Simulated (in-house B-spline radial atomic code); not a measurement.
## Removing one electron from Pu⁹²⁺

Closed shell 1s2. Computed with a B-spline radial code for spherical atoms: Koopmans values of Dirac-Hartree-Fock plus a diagonal self-energy, in second order or with its direct term screened (direct RPA, with the hole-particle interaction, or full time-dependent Hartree-Fock), linearised in energy; no-pair Dirac-Coulomb Hamiltonian, finite nucleus. Shifts add to the Koopmans value (the ΔSCF shift is orbital relaxation alone); the final value takes TDHF screening with Breit and QED.

Command:
```bash
python run_mb.py task.json out
```
Settings (nuclear radius in fm, box in bohr, cutoff in hartree):
```
basis_form          2
Z                   94
core_configuration  1s2
rms_radius          5.8948
mass_number         244
speed_of_light      137.036
box_radius          1.669
lmax                7
intervals           54
virtual_cutoff      35344.0
```

Cost of the run: 0.6 s on 1 thread of Intel(R) Xeon(R) 6975P-C, on a shared host.

Energies in eV:

| subshell | Koopmans | ΔSCF shift | second order | direct RPA | hole-particle | TDHF | Breit + QED | final |
| --- | --- | --- | --- | --- | --- | --- | --- | --- |
| 1s1/2 | 136935.37 | -2.566 | ? | ? | ? | ? | ? | ? |

Task: What does the self-energy do to 1s1/2?

Result: It shifts the removal energy by -1.081 eV in second order, -1.041 with direct RPA, -1.084 with the hole-particle term and -1.093 with TDHF screening (quasi-particle weight 1.000); Breit and QED add -638.017 eV. The final value is 136296.26 eV, against 136305.1 ± 2.4 eV (NIST, tabulated theory). Recoil and two-electron QED terms are left out.
